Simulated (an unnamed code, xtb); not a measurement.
**C2H5BO2: which of two isomers lies lower**

We compare I, `OB1CCO1`, a singlet, with II, `CB1OCO1`, a singlet. Both are isolated molecules in the gas phase, relaxed with PBE0-D4/def2-SVP; the shapes shown needn't be the lowest conformers.

I (Å):

| atom | x (Å) | y (Å) | z (Å) |
| --- | --- | --- | --- |
| C | 2.2816 | -0.6757 | 0.3882 |
| C | 1.2358 | -0.9655 | 1.4765 |
| B | 1.0262 | -1.0350 | -0.5055 |
| O | 0.7498 | -1.1200 | -1.8199 |
| O | 0.1689 | -1.2716 | 0.5435 |
| H | -0.1647 | -1.3792 | -1.9834 |
| H | 2.6474 | 0.3594 | 0.3481 |
| H | 3.1351 | -1.3667 | 0.3571 |
| H | 1.4456 | -1.8359 | 2.1185 |
| H | 0.9575 | -0.1079 | 2.1096 |

II (Å):

```xyz
10

C    -0.1043   -0.4322   -1.8428
C    -0.3192    0.4803    1.4566
B    -0.1898   -0.0267   -0.3482
O     0.3242    1.0648    0.3389
O    -0.8271   -0.6244    0.7310
H     0.8195   -0.0592   -2.3083
H    -0.1584   -1.5236   -1.9665
H    -0.9523    0.0044   -2.3963
H    -1.1182    1.1204    1.8678
H     0.3914    0.1789    2.2447
```

Quicker runs give these differences E(II) − E(I): GFN2-xTB +0.060 eV; HF/STO-3G −0.102 eV (at GFN2-xTB geometries); r2SCAN-D4/def2-SVP +0.215 eV (at GFN2-xTB geometries).

**Question.** Which of the two would you expect CCSD(T)/def2-SVP + ΔMP2/def2-TZVPP electronic energies to favour?

**Answer.** Structure I; the calculation gives E(II) − E(I) = +0.239 eV.

Level by level:

| level | geometry | E(II) − E(I) (eV) | departure from the last row (eV) | job, with rough time for the two |
| --- | --- | --- | --- | --- |
| GFN2-xTB | GFN2-xTB | +0.060 | −0.178 | optimisation |
| HF/STO-3G | GFN2-xTB | −0.102 | −0.340 | single point, 0.3 s |
| r2SCAN-D4/def2-SVP | GFN2-xTB | +0.215 | −0.023 | single point, 3.4 s |
| PBE0-D4/def2-SVP | PBE0-D4/def2-SVP | +0.242 | +0.003 | optimisation, 23 s |
| HF/def2-SVP | PBE0-D4/def2-SVP | +0.184 | −0.054 | part of the CCSD(T) run |
| MP2/def2-SVP | PBE0-D4/def2-SVP | +0.283 | +0.044 | part of the CCSD(T) run |
| CCSD(T)/def2-SVP | PBE0-D4/def2-SVP | +0.238 | −0.001 | single point |
| CCSD(T)/def2-SVP + ΔMP2/def2-TZVPP | PBE0-D4/def2-SVP | +0.239 |  | single point, 23 s |

As drawn, II has 1 C–O, 1 C–H in place of 1 C–C, 1 O–H.

HF/STO-3G puts the two in the other order. The largest departure from CCSD(T)/def2-SVP + ΔMP2/def2-TZVPP is that of HF/STO-3G, 0.340 eV. The last row adds to CCSD(T) the change of the MP2 difference between the two basis sets, here +0.001 eV.

With harmonic frequencies from PBE0-D4/def2-SVP (ideal gas, rigid rotor, one conformer each, 298.15 K, 1 atm): on the last row, ΔE + ΔZPE = +0.209 eV. A mode under 50 cm⁻¹ makes harmonic enthalpies and free energies unreliable, so none is given.

The correlated steps freeze 5 core orbitals. Codes used: unnamed code, xtb 6.7.1; the last row on 2 threads of Arm Neoverse V1 on a shared host.
